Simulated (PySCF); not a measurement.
# Two-photon absorption: 4-hydroxybenzyl alcohol, C$_{7}$H$_{8}$O$_{2}$

Molfile (atoms numbered from 1):
```
C7H8O2
     RDKit          3D

 17 17  0  0  0  0  0  0  0  0999 V2000
    2.9122    0.5807   -0.0832 O   0  0  0  0  0  0  0  0  0  0  0  0
    2.1272   -0.5601   -0.2961 C   0  0  0  0  0  0  0  0  0  0  0  0
    0.6906   -0.2670    0.0402 C   0  0  0  0  0  0  0  0  0  0  0  0
    0.2221    1.0445    0.1084 C   0  0  0  0  0  0  0  0  0  0  0  0
   -1.1168    1.3135    0.3856 C   0  0  0  0  0  0  0  0  0  0  0  0
   -2.0163    0.2656    0.5957 C   0  0  0  0  0  0  0  0  0  0  0  0
   -3.3249    0.4663    0.8669 O   0  0  0  0  0  0  0  0  0  0  0  0
   -1.5556   -1.0539    0.5319 C   0  0  0  0  0  0  0  0  0  0  0  0
   -0.2172   -1.3085    0.2612 C   0  0  0  0  0  0  0  0  0  0  0  0
    3.7926    0.4102   -0.4281 H   0  0  0  0  0  0  0  0  0  0  0  0
    2.4699   -1.4174    0.3185 H   0  0  0  0  0  0  0  0  0  0  0  0
    2.1834   -0.8927   -1.3540 H   0  0  0  0  0  0  0  0  0  0  0  0
    0.9273    1.8620   -0.0484 H   0  0  0  0  0  0  0  0  0  0  0  0
   -1.4667    2.3495    0.4417 H   0  0  0  0  0  0  0  0  0  0  0  0
   -3.4994    1.4129    0.8869 H   0  0  0  0  0  0  0  0  0  0  0  0
   -2.2643   -1.8656    0.7064 H   0  0  0  0  0  0  0  0  0  0  0  0
    0.1288   -2.3460    0.2247 H   0  0  0  0  0  0  0  0  0  0  0  0
  1  2  1  0
  2  3  1  0
  3  4  1  0
  4  5  2  0
  5  6  1  0
  6  7  1  0
  6  8  2  0
  8  9  1  0
  9  3  2  0
  1 10  1  0
  2 11  1  0
  2 12  1  0
  4 13  1  0
  5 14  1  0
  7 15  1  0
  8 16  1  0
  9 17  1  0
M  END
```

The calculation used TDDFT CAM-B3LYP/aug-cc-pVDZ excited states, vertical, gas phase (PySCF 2.14.0). Geometry: PBE0-D3(BJ)/def2-SVP.

(1) How strongly do the lowest singlets absorb one photon, and two photons of half the energy?

Answers

(1) δ for parallel linear polarisation; σ at the peak of a Lorentzian of half width 0.1 eV, single beam; Ω is circular over linear.
```
state  E (eV)      f  photon λ (nm)  δ (au)  σ (GM)     Ω                                main
   S1    5.00  0.035            496    0.93    0.01  0.58  HOMO→LUMO+3 0.70, HOMO→LUMO+4 0.11
   S2    5.35  0.001            463    5.58    0.06  0.87    HOMO→LUMO+1 0.70, HOMO→LUMO 0.19
   S3    5.61  0.052            442     153    1.77  0.69    HOMO→LUMO 0.49, HOMO→LUMO+1 0.14
   S4    5.79  0.031            428    9.56    0.12  1.37  HOMO→LUMO+2 0.21, HOMO→LUMO+4 0.19
   S5    6.07  0.003            408    60.4    0.82  0.65                    HOMO→LUMO+2 0.64
   S6    6.33  0.001            392    12.4    0.18  1.18                    HOMO→LUMO+5 0.76
```

Among these, the strongest one-photon state is S3, the strongest two-photon state S3, with a dipole change of 8.4 D (relaxed, norm of the difference vector).

Time and hardware: the PySCF run behind this (17 atoms in its input) took 90 s of wall time on one thread of Intel Xeon Platinum 8488C. The host was shared, so the time is rough.
